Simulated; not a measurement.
Reactions of `CO[SiH]1OC1=N`.

Gas-phase electronic energies from the program, PBE0-D4/def2-TZVP geometries. CBS: MP2 limit from def2 TZ/QZ plus the TZ coupled-cluster correction, frozen cores. This one scheme is used for every species, atoms too. DFT in def2-TZVPP. B3LYP here is the variant with VWN-RPA as its local correlation; programs differ in this. Open shells (•) are unrestricted, without spin–orbit coupling. Spin–orbit coupling would lower the free atoms: a little for C, O, Si. Each species was taken in one conformer, which may not be the lowest.

```
                                                        reaction  CCSD(T)/CBS(def2) (kJ/mol)
                  `CO[SiH]1OC1=N` + H₂O → `N=C1O[SiH]1O` + CH₃OH                           8
                   `CO[SiH]1OC1=N` + H₂ → `N=C1O[SiH2]1` + CH₃OH                         105
                 `CO[SiH]1OC1=N` → 2 C• + 5 H• + N• + 2 O• + Si•                        4390
`CO[SiH]1OC1=N` + `C=CC(=O)O` → methyl acrylate + `N=C1O[SiH]1O`                         -12
                        `CO[SiH]1OC1=N` → `N=C1O[SiH2]1` + `C=O`                           ?
            `CO[SiH]1OC1=N` → `[CH2]` (triplet) + `N=C1O[SiH]1O`                         382
     `CO[SiH]1OC1=N` + `S[SiH2]S` → `CS[SiH2]S` + `N=C1O[SiH]1O`                           ?
                  `CO[SiH]1OC1=N` + NH₃ → `N=C1O[SiH]1N` + CH₃OH                           ?
                              `CO[SiH]1OC1=N` → `O=CN1CO[SiH2]1`                         -50
```

Task: Fill in the missing values. (An estimate is asked.)

Result: the program gave: `CO[SiH]1OC1=N` → `N=C1O[SiH2]1` + `C=O`: +230.2 kJ/mol; `CO[SiH]1OC1=N` + `S[SiH2]S` → `CS[SiH2]S` + `N=C1O[SiH]1O`: -47.6 kJ/mol; `CO[SiH]1OC1=N` + NH₃ → `N=C1O[SiH]1N` + CH₃OH: +40.6 kJ/mol.

Largest T1 diagnostic: 0.017, for `N=C1O[SiH2]1`.

Wall times of runs on species here (2 to 12 atoms): PBE0-D4/def2-TZVPP single point (15 runs), 0.05 to 4.4 s each; PBE0-D4/def2-TZVP relaxation (15 runs), 0.15 to 72 s each; PBE0-D4/def2-TZVP vibrational analysis (13 runs), 0.15 s to 2.9 min each; CCSD(T)/def2-TZVPP single point (15 runs), 0.1 s to 4.8 min each. They ran on 2 to 4 threads of various AMD EPYC, Arm Neoverse and Intel Xeon processors (where recorded). Some hosts were shared, and the program was a development build.
